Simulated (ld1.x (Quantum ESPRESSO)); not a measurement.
# u(r) = r·R(r): atom against pseudo-atom (Cm (Z = 96))

Columns: radius, all-electron u(r) and pseudo u(r) of the 6s shell (level -69.97 eV) of curium in the configuration [Xe] 4f14 5d10 5f7 6s2 6p6 6d1 7s0 7p0; PBE, scalar-relativistic, TM semilocal scheme, ld1.x (Quantum ESPRESSO) 7.5.

| r (bohr) | all-electron | pseudo |
| --- | --- | --- |
| 0.108 | 0.2849 | -0.0771 |
| 0.215 | -0.3850 | -0.1553 |
| 0.322 | -0.0652 | -0.2370 |
| 0.430 | 0.4781 | -0.3247 |
| 0.538 | 0.5606 | -0.4191 |
| 0.645 | 0.2720 | -0.5193 |
| 0.752 | -0.1450 | -0.6245 |
| 0.860 | -0.5302 | -0.7314 |
| 0.968 | -0.8098 | -0.8311 |
| 1.075 | -0.9740 | -0.9124 |
| 1.182 | -1.0428 | -0.9650 |
| 1.290 | -1.0411 | -0.9809 |
| 1.398 | -0.9915 | -0.9571 |
| 1.505 | -0.9140 | -0.8993 |
| 1.612 | -0.8225 | -0.8182 |
| 1.720 | -0.7257 | -0.7250 |
| 1.828 | -0.6309 | -0.6309 |
| 1.935 | -0.5428 | -0.5428 |
| 2.042 | -0.4628 | -0.4628 |
| 2.150 | -0.3909 | -0.3909 |
| 2.258 | -0.3280 | -0.3280 |
| 2.365 | -0.2741 | -0.2741 |
| 2.472 | -0.2281 | -0.2281 |
| 2.580 | -0.1886 | -0.1886 |
| 2.688 | -0.1555 | -0.1555 |
| 2.795 | -0.1281 | -0.1281 |

How many radial nodes do the two functions have?

The all-electron 6s function has n − l − 1 = 5 (the table is too coarse to show those close to the nucleus); the pseudo-wave has 0, since the states of the same l below it are removed with the core.

At about which radius was the pseudo-wave matched?

1.95 bohr. The columns agree to 0.0005 from 1.83 bohr on; several derivatives are matched, so the curves merge somewhat inside the radius.

Is the pseudo-wave norm-conserving?

Yes: the TM semilocal scheme keeps the norm inside the radius equal to the all-electron one, which fixes the energy derivative of the logarithmic derivative at the level.

The calculation behind this needed 4 s (wall time) on one thread (processor not recorded).
